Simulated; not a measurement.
Conformer energy: PBE against B3LYP (VWN5) for 8 period-3 main-group species (kcal/mol; each level at its own relaxed geometries; where no basis is named, def2-TZVP; DFT functionals carry a dispersion term only where D3 is named).

```csv
species,quantity,PBE,B3LYP (VWN5),PBE − B3LYP (VWN5)
"Al2H4O3 (SMILES [OH][Al]([OH])[O][AlH2]), singlet",[OH][Al]([OH])[O][AlH2] (C2v) above [OH][Al]([OH])[O][AlH2] (Cs) [sorted bond angles differing by up to 9°],0.9,1.1,-0.2
"H6O3Si2 (SMILES O[Si](O)(O)[SiH3]), singlet","O[Si](O)(O)[SiH3] (Cs) above O[Si](O)(O)[SiH3] (C1) [another conformation, H–O–Si–Si torsions 61/180° against 59/99/165°]",0.9,1.1,-0.2
"C2H6Cl2Si (SMILES [SiH3][C@@H](Cl)CCl), singlet","[SiH3][C@@H](Cl)CCl (C1) above [SiH3][C@H](Cl)CCl (C1) [another conformation, Cl–C–C–Cl torsions 73° against 175°]",0.9,1.1,-0.1
"Si(OH)4 (SMILES O[Si](O)(O)O), singlet","O[Si](O)(O)O (C1) above O[Si](O)(O)O (S4) [another conformation, H–O–Si–O torsions 1/41/53/56/60/65° against 37/81°]",1.7,1.8,-0.1
"CH6F2Si2 (SMILES FC[SiH2][SiH2]F), singlet","FC[SiH2][SiH2]F (C1) above FC[SiH2][SiH2]F (C1) [another conformation, C–Si–Si–F torsions 169° against 58°]",0.2,0.2,+0.1
"H8O2Si3 (SMILES O[Si@@H]([SiH3])O[SiH3]), singlet","O[Si@@H]([SiH3])O[SiH3] (C1) above O[Si@@H]([SiH3])O[SiH3] (C1) [another conformation, Si–O–Si–Si torsions 130° against 58°]",0.3,0.2,+0.2
"Cl2H4O2Si2 (SMILES O[Si@H](Cl)[Si@H](O)Cl), singlet","O[Si@H](Cl)[Si@H](O)Cl (C1) above O[Si@H](Cl)[Si@H](O)Cl (C2) [another conformation, H–O–Si–Si torsions 52/177° against 41°]",1.7,1.2,+0.5
"H8O3Si3 (SMILES O[SiH](O)[Si@H](O)[SiH3]), singlet","O[SiH](O)[Si@H](O)[SiH3] (C1) above O[SiH](O)[Si@H](O)[SiH3] (C1) [another conformation, O–Si–Si–O torsions 46/73° against 24/145°]",3.3,2.6,+0.7
```

Over these rows PBE lies above B3LYP (VWN5) in 4 and below it in 4. Mean signed difference +0.10 kcal/mol (median -0.03), mean absolute 0.26 kcal/mol. Range: -0.2 (Al2H4O3 (SMILES [OH][Al]([OH])[O][AlH2]), singlet) to +0.7 (H8O3Si3 (SMILES O[SiH](O)[Si@H](O)[SiH3]), singlet); nearest: CH6F2Si2 (SMILES FC[SiH2][SiH2]F), singlet; C2H6Cl2Si (SMILES [SiH3][C@@H](Cl)CCl), singlet; Si(OH)4 (SMILES O[Si](O)(O)O), singlet.

Energies are electronic, between relaxed structures, without zero-point terms. B3LYP (VWN5) is itself an approximate functional, so these are differences between two approximations. How the rows were picked: each rests on the lowest structure that B3LYP (VWN5) found for a species, and only if it has the bonds drawn (isomer and cluster sets apart). 26 such values of this class stand on points that pass the checks (modes over 15 cm⁻¹, clear bonding, no singlet with degenerate open orbitals and, where defined, T1 under 0.022 for singlets or 0.03 for open shells and <S²> within 0.1 of the pure value); species with a large T1 in CCSD(T) are not taken. For 25 of them PBE reaches like points (same bonds, angles within 12°, torsions within 30°, angle sums at three-coordinate atoms within 8°) that pass too; the other 1 are left out, so the spread may be understated. These 8, one a species, are a random draw from those not tabulated elsewhere. Differences are taken before rounding.
